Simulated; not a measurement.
`N#[C][Ge]([Cl])([Cl])[C]#N` + `CCO` → `CCOC#N` + `N#[C][GeH]([Cl])[Cl]`  (substitution at a C–Ge bond)

Gas-phase electronic energies from the program, PBE0-D4/def2-TZVP geometries. CCSD(T)/CBS adds triple-zeta CCSD(T) − MP2 to the extrapolated MP2 energy (def2 sets, frozen cores). DFT in def2-TZVPP. B3LYP here is the variant with VWN-RPA as its local correlation; programs differ in this. For Ge outer-core shells are correlated without core-valence functions, which leaves a few kJ/mol of doubt a bond. Scalar relativity is left out up to krypton. Each species was taken in one conformer, which may not be the lowest.

`N#[C][Ge]([Cl])([Cl])[C]#N`:

```xyz
7

N    -1.250    1.926    1.606
C    -0.761    1.233    0.829
Ge    0.043    0.098   -0.472
Cl    1.690    1.091   -1.332
Cl   -1.392   -0.413   -1.926
C     0.650   -1.487    0.392
N     1.020   -2.448    0.903
```

`CCO`:

```xyz
9

C     0.277   -0.652   -0.576
C    -0.340    0.120    0.570
O     0.239    1.397    0.747
H    -0.160   -1.651   -0.651
H     1.355   -0.754   -0.435
H     0.104   -0.144   -1.530
H    -0.175   -0.408    1.513
H    -1.427    0.200    0.431
H     0.126    1.893   -0.068
```

`CCOC#N`:

Cartesian coordinates in Å:
```
C -0.376 0.337 1.009
C -0.284 0.583 -0.471
O 0.957 0.055 -1.027
C 1.074 -1.218 -0.980
N 1.205 -2.366 -0.952
H -1.308 0.763 1.387
H 0.456 0.806 1.536
H -0.378 -0.732 1.230
H -1.112 0.128 -1.018
H -0.235 1.643 -0.714
```

`N#[C][GeH]([Cl])[Cl]`:

Cartesian coordinates in Å:
```
N 2.305 -0.582 0.890
C 1.249 -0.350 0.497
Ge -0.522 -0.004 -0.146
Cl -0.360 0.424 -2.217
Cl -1.234 1.710 0.883
H -1.437 -1.198 0.092
```

```csv
level,ΔE (kcal/mol),difference from CCSD(T)/CBS
B97M-V,10.3,-4.6
r2SCAN0-D4,10.5,-4.4
BHLYP-D4,11.8,-3.1
BLYP,10.0,-4.9
PBE0,10.0,-4.9
B3LYP,10.4,-4.5
r2SCANh,10.1,-4.8
BHLYP,11.0,-3.9
CAM-B3LYP,10.4,-4.5
HF/def2-SVP,9.8,-5.1
MP2/def2-SVP,13.6,-1.3
CCSD/def2-SVP,12.7,-2.2
CCSD/def2-TZVPP,15.6,0.7
CCSD(T)/def2-TZVPP,15.7,0.8
MP2/def2-QZVPP,16.3,1.4
HF/CBS(def2),11.2,-3.7
CCSD(T)/CBS,14.9,0
```

Largest T1 diagnostic among the species: 0.013.

From BLYP to BHLYP (50 % exact exchange), in def2-TZVPP and without D4, ΔE moves by +1.0 kcal/mol. In def2-TZVPP, CCSD(T) changes the Hartree–Fock value by +4.1 kcal/mol (the triples alone add +0.1 kcal/mol) and MP2 changes it by +5.3 kcal/mol.

CCSD(T)/CBS has its own doubt, a few kJ/mol and more with outer-core shells, so smaller differences from it don't rank the levels.

Wall times of runs on species here (6 to 10 atoms): PBE0-D4/def2-TZVPP single point (4 runs), 1.1 to 4.5 s each; CCSD(T)/def2-SVP single point (4 runs), 1.8 to 12 s each; r2SCAN0-D4/def2-TZVPP single point (4 runs), 1.6 to 8 s each; PBE0-D4/def2-TZVP relaxation (4 runs), 7.5 to 35 s each; MP2/def2-QZVPP single point (4 runs), 6 to 25 s each; PBE0-D4/def2-TZVP vibrational analysis (4 runs), 34 s to 3 min each. They ran on 2 to 4 threads of AMD EPYC 9R45 or Arm Neoverse V2 (where recorded). Some hosts were shared, so the times are rough. The program was a development build.
